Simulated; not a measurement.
The input (input.yaml):

```yaml
crystal:
  periodic: [false, false, false]
  atoms:
    - { symbol: B, position_ang: [-0.09278, -0.381294, -0.164655] }
    - { symbol: F, position_ang: [0.000329, -0.493516, 1.148904] }
    - { symbol: O, position_ang: [0.988457, -0.416371, -0.933523] }
    - { symbol: H, position_ang: [1.809021, -0.461963, -0.464539] }
    - { symbol: Cl, position_ang: [-1.702548, -0.361653, -0.884966] }
    - { symbol: S, position_ang: [-0.11455, 2.540145, 0.877241] }
    - { symbol: H, position_ang: [-1.404642, 2.704204, 0.581313] }
    - { symbol: H, position_ang: [-0.341688, 1.520247, 1.760027] }
basis:
  gaussian: { orbitals: def2-SVP }
hamiltonian:
  xc: hf
relax:
  f_tol: 0.03
  max_steps: 50
output:
  orbitals: {}
```

Run as:

```bash
$ dft run input.yaml --threads 1 --pin off --max-ram 2048MiB --backend cpu --events-out ev --progress --plain --runs-dir out
```

Hardware: 1 thread of Arm Neoverse V2, with other jobs on the host.

Q: Roughly how long does this run take, and how much memory?

A: 31 s, with a peak of 0.17 GiB, for 14 ionic steps.
